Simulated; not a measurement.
Question: Numerical settings for neutral einsteinium, [Rn] 5f11 7s2. Method: Dirac Kohn-Sham, LDA (Slater exchange, Perdew-Wang correlation), spin-unpolarised, spherical densities, finite nucleus; open shells fill j = l - 1/2 first; Fermi nuclear charge, rms radius 5.85 fm (estimated from 0.836 A^(1/3) + 0.57 fm); computed with a radial shooting solver on a logarithmic mesh with Libxc functionals. The defaults (mesh step 0.008 in ln r, mesh end at 40 bohr or more with all orbitals vanishing there, Anderson mixing 0.5 over 9 steps, residual threshold near 1e-9 with the energy settled to 1e-9 hartree or 1e-11 of itself, here a cap of 100 iterations) give E = -33953.201 hartree and 5f7/2 at -3.677 eV in 16 iterations. Run on one thread of a shared host, so times are rough (Arm Neoverse V1): 0.22 s of CPU time, 0.22 s wall, 16 iterations on 2440 mesh points. One setting is changed at a time: mesh step in ln r 0.08; mesh step in ln r 0.12; mesh step in ln r 0.012; mesh end (bohr) 8; mesh end (bohr) 1; residual threshold 0.001; residual threshold 1e-16; mixing 0.01; linear mixing, mixing 0.8; linear mixing, mixing 1; mixing history 3; iteration cap 3. Which runs fail to converge, and which converge to a wrong energy?

Answer: Not converged within the cap: mesh step in ln r 0.08; mesh step in ln r 0.12; residual threshold 1e-16; mixing 0.01; linear mixing, mixing 0.8; linear mixing, mixing 1; iteration cap 3. Settled on a wrong energy, with an occupied level pushed above zero by the early mesh end: mesh end (bohr) 1 (+498 hartree). Apart from these: settings that end as converged yet miss the energy by more than 1 mhartree: mesh end (bohr) 8 (+0.0115 hartree).
